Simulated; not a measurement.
Isomer energy: PBE against PBE0 for 12 period-3 main-group species (kcal/mol; each level at its own relaxed geometries; where no basis is named, def2-TZVP; DFT functionals carry a dispersion term only where D3 is named).

```csv
species,quantity,PBE,PBE0,PBE − PBE0
"H6O2Si3 (SMILES O1[SiH2]O[SiH2][SiH2]1), singlet","bonds 2 H–O, 5 H–Si, 2 O–Si, 2 Si–Si (C1) above O1[SiH2]O[SiH2][SiH2]1 (C2v)",70.3,77.7,-7.4
"F2H2OSi2, singlet",O/[Si](F)=[SiH]/F (C1) above F[Si]1(F)O[SiH2]1 (Cs),29.4,34.7,-5.2
"CH4Cl2Si2, singlet","bonds 1 Cl–Si, 2 C–Cl, 2 C–Si, 4 H–Si (C1) above [SiH2]=C[SiH](Cl)Cl (Cs)",80.2,84.1,-3.9
"H6O3Si3, singlet",O[Si]1(O)O[Si@@H]1[SiH3] (C1) above O[SiH2][SiH]1O[SiH2]O1 (C1),27.8,31.4,-3.7
"CH7FSi2, singlet",FC[SiH2][SiH3] (C1) above F[SiH2]C[SiH3] (Cs),53.4,56.2,-2.9
"FH5OSi2, singlet",O[Si@@H](F)[SiH3] (C1) above F[SiH2]O[SiH3] (C1),21.0,23.7,-2.6
"C2H6Cl2Si2, singlet",[SiH3][SiH]1[C@H](Cl)[C@H]1Cl (C1) above C=[SiH]C[SiH](Cl)Cl (C1),72.4,74.6,-2.2
"C2H7AlO (SMILES CC[O][AlH2]), singlet","bonds 3 Al–H, 1 Al–O, 1 C–C, 4 C–H, 1 C–O (Cs) above CC[O][AlH2] (C1)",27.8,29.8,-2.0
"H4SSi2, singlet",[H]/[Si-]=[S+]/[SiH3] (Cs) above [SiH2]1[SiH2]S1 (C2v),17.3,18.7,-1.4
"H2OSi3, singlet","bonds 3 H–Si, 2 O–Si, 1 Si–Si (Cs) above O1[Si]2=[SiH][Si@@H]12 (C1)",36.1,36.5,-0.4
"C2H10Si2 (SMILES C[SiH2]C[SiH3]), singlet",[SiH3]CC[SiH3] (C2) above C[SiH2]C[SiH3] (C1),16.1,16.5,-0.4
"F2H2Si2, singlet",F[Si][SiH2]F (Cs) above F[Si](F)=[SiH2] (Cs),8.7,6.3,+2.4
```

Over these rows PBE lies above PBE0 in 1 and below it in 11. Mean signed difference -2.49 kcal/mol (median -2.43), mean absolute 2.88 kcal/mol. Range: -7.4 (H6O2Si3 (SMILES O1[SiH2]O[SiH2][SiH2]1), singlet) to +2.4 (F2H2Si2, singlet); nearest: H2OSi3, singlet; C2H10Si2 (SMILES C[SiH2]C[SiH3]), singlet.

Energies are electronic, between relaxed structures, without zero-point terms. PBE0 is itself an approximate functional, so these are differences between two approximations. How the rows were picked: each rests on the lowest structure that PBE0 found for a species, and only if it has the bonds drawn (isomer and cluster sets apart). 235 such values of this class stand on points that pass the checks (modes over 15 cm⁻¹, clear bonding, no singlet with degenerate open orbitals and, where defined, T1 under 0.022 for singlets or 0.03 for open shells and <S²> within 0.1 of the pure value); species with a large T1 in CCSD(T) are not taken. For 174 of them PBE reaches like points (same bonds, angles within 12°, torsions within 30°, angle sums at three-coordinate atoms within 8°) that pass too; the other 61 are left out, so the spread may be understated. These 12, one a species, are a random draw from those not tabulated elsewhere. Differences are taken before rounding.
